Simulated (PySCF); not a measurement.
Telling isomers of C$_{7}$H$_{13}$N$_{3}$ apart by NMR

[PySCF 2.14: structure optimised with GFN2-xTB; PBE0/pcSseg-1 with gauge-including orbitals; non-relativistic Hamiltonian; single conformer; averaged over atoms made equivalent by symmetry, fast rotation or ring inversion; no solvent model]

References, each an isolated molecule treated in the same way: TMS for 1H (σ = 31.72 ppm), 13C (σ = 186.93 ppm). Where no couplings were computed, multiplicities follow the n + 1 count of equivalent neighbours, and m marks all less simple cases (inequivalent or close neighbours, rings, F or P nearby). Shifts are as computed. Against solution values, carbons near 30 ppm lie about +3 ppm off and those near 130 ppm about +5 ppm. Of 1211 compounds with measured shifts, 218 miss one by over three times the rms of a fit or turn the order of signals round; such compounds aren't used in these exercises.

(1) Tabulate the signals of `Cc1nncn1C(C)(C)C`, `Cn1ncc(C(C)(C)C)n1`, `CC(C)(C)Cn1ccnn1`, `Cc1cn(C(C)(C)C)nn1`, `Cc1nn(C)nc1C(C)C`, `Cc1nn(C(C)C)nc1C` and their relative energies.

(2) What is the quickest way to tell Cc1nncn1C(C)(C)C from CC(C)(C)Cn1ccnn1?

(3) What is the quickest way to tell CC(C)(C)Cn1ccnn1 from Cc1nn(C(C)C)nc1C?

(4) What is the quickest way to tell CC(C)(C)Cn1ccnn1 from Cc1nn(C)nc1C(C)C?

Answers

(1) 
```json
{"SMILES": "Cc1nncn1C(C)(C)C", "carbon types": "2×C 1×CH 4×CH3", "δC": "152.3, 143.8, 53.4, 31.9, 17.3", "δH": "7.76 (s, 1H), 2.71 (s, 3H), 1.59 (s, 9H)", "E rel. (kcal/mol)": "3.1"}
{"SMILES": "Cn1ncc(C(C)(C)C)n1", "carbon types": "2×C 1×CH 4×CH3", "δC": "163.2, 134.0, 41.6, 32.8, 32.4", "δH": "7.40 (s, 1H), 4.22 (s, 3H), 1.41 (s, 9H)", "E rel. (kcal/mol)": "7.5"}
{"SMILES": "CC(C)(C)Cn1ccnn1", "carbon types": "1×C 2×CH 1×CH2 3×CH3", "δC": "137.0, 131.3, 62.3, 35.5, 29.0", "δH": "7.75 (m, 1H), 7.44 (m, 1H), 4.13 (s, 2H), 1.00 (s, 9H)", "E rel. (kcal/mol)": "15.0"}
{"SMILES": "Cc1cn(C(C)(C)C)nn1", "carbon types": "2×C 1×CH 4×CH3", "δC": "146.3, 122.7, 56.4, 32.1, 13.5", "δH": "7.10 (s, 1H), 2.51 (s, 3H), 1.68 (s, 9H)", "E rel. (kcal/mol)": "9.6"}
{"SMILES": "Cc1nn(C)nc1C(C)C", "carbon types": "2×C 1×CH 4×CH3", "δC": "157.4, 144.4, 41.3, 29.0, 25.9, 12.1", "δH": "4.11 (s, 3H), 2.81 (sept, 1H), 2.42 (s, 3H), 1.35 (d, 6H)", "E rel. (kcal/mol)": "4.2"}
{"SMILES": "Cc1nn(C(C)C)nc1C", "carbon types": "2×C 1×CH 4×CH3", "δC": "145.5, 57.1, 25.2, 12.7", "δH": "4.58 (sept, 1H), 2.39 (s, 6H), 1.48 (d, 6H)", "E rel. (kcal/mol)": "0.0"}
```

Energies are electronic energies at PBE0/pcSseg-1 on these geometries, without zero-point or thermal terms, each for the one conformer computed, which needn't be the lowest.

(2) Both give the same number of carbon signals, but DEPT or the intensities differ. The first has a substituted aromatic carbon next to a ring nitrogen (C) at 152.3 ppm, the second an sp3 CH2 bonded to N at 62.3 ppm. Their most deshielded carbons lie at 152.3 and 137.0 ppm.

(3) Count the carbon signals: 5 against 4. The first has an aromatic CH next to a ring nitrogen at 137.0 ppm, the second a substituted aromatic carbon next to a ring nitrogen (C) at 145.5 ppm. In the proton spectra the most deshielded non-exchanging signals are 7.75 (m, 1H) and 4.58 (sept, 1H).

(4) Count the carbon signals: 5 against 6. The first has an aromatic CH next to a ring nitrogen at 137.0 ppm, the second a substituted aromatic carbon next to a ring nitrogen (C) at 157.4 ppm. In the proton spectra the most deshielded non-exchanging signals are 7.75 (m, 1H) and 4.11 (s, 3H).

Run times: 6 timed runs behind this (PBE0/pcSseg-1 NMR shielding; inputs of 23 atoms) needed 43 s to 3.1 min of wall time each (median 61 s), on one thread of various Arm Neoverse and Intel Xeon processors (where recorded). Some hosts were shared with other jobs, which can slow a run.
